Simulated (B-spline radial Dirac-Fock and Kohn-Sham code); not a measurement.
**Form factor and incoherent scattering function of Bk⁶⁵⁺**

System: berkelium as Bk⁶⁵⁺, configuration 1s2 2s2 2p6 3s2 3p6 3d10 4s2 4p2.

Input of the calculation (task.json; shells as n, l, electrons):

```json
{"items": [{
  "Z": 97,
  "q": 65,
  "cfg": [[1, 0, 2], [2, 0, 2], [2, 1, 6], [3, 0, 2], [3, 1, 6], [3, 2, 10], [4, 0, 2], [4, 1, 2]],
  "A": 247,
  "rrms": 5.8153,
  "do": ["scatter"],
  "s": [0.0, 0.05, 0.1, 0.15, 0.2, 0.25, 0.3, 0.35, 0.4, 0.45, 0.5, 0.6, 0.7, 0.8, 0.9, 1.0, 1.1, 1.2, 1.4, 1.6, 1.8, 2.0, 2.5, 3.0, 3.5, 4.0, 5.0, 6.0],
  "pz": [0, 0.1, 0.2, 0.3, 0.4, 0.5, 0.6, 0.8, 1.0, 1.2, 1.4, 1.6, 1.8, 2.0, 2.5, 3.0, 4.0, 5.0, 7.0, 10.0, 15.0, 20.0, 30.0, 40.0, 60.0, 100.0],
  "hv_scatter": [1000, 2000, 5000, 8047.8, 30000, 100000, 200000, 500000]
}]}
```

Command: `python xray_run.py task.json out`

These are calculated numbers from a B-spline atomic structure program; the model is relativistic Hartree-Fock (Dirac-Fock) wave functions, averaged over the configuration. f₀ is the Fourier transform of the spherical electron density, S the Waller-Hartree incoherent function, and s = sin θ/λ. The electron scattering factor follows from the Mott-Bethe formula f_e = 0.023934 Å⁻¹·(Z − f₀)/s².

```csv
s (Å⁻¹),f₀,S,f_e (Å)
0,32.000,0.000,–
0.05,31.987,0.014,622.410
0.1,31.948,0.056,155.697
0.15,31.882,0.126,69.268
0.2,31.791,0.223,39.018
0.25,31.675,0.346,25.016
0.3,31.533,0.494,17.410
0.35,31.368,0.666,12.823
0.4,31.180,0.860,9.846
0.45,30.968,1.075,7.804
0.5,30.736,1.309,6.344
0.6,30.209,1.828,4.440
0.7,29.610,2.402,3.292
0.8,28.946,3.015,2.545
0.9,28.229,3.656,2.032
1,27.469,4.311,1.664
1.1,26.675,4.970,1.391
1.2,25.858,5.627,1.182
1.4,24.190,6.907,0.889
1.6,22.526,8.126,0.696
1.8,20.914,9.277,0.562
2,19.384,10.362,0.464
2.5,16.003,12.826,0.310
3,13.243,14.974,0.223
3.5,11.008,16.849,0.168
4,9.223,18.507,0.131
5,6.814,21.310,0.086
6,5.538,23.494,0.061
```

f₀ starts at the number of electrons, 32, and has fallen to half at s ≈ 2.50 Å⁻¹. The sum of ⟨r²⟩ over the electrons is 0.7133 bohr². For an ion f_e diverges as s goes to zero, because of the net charge.
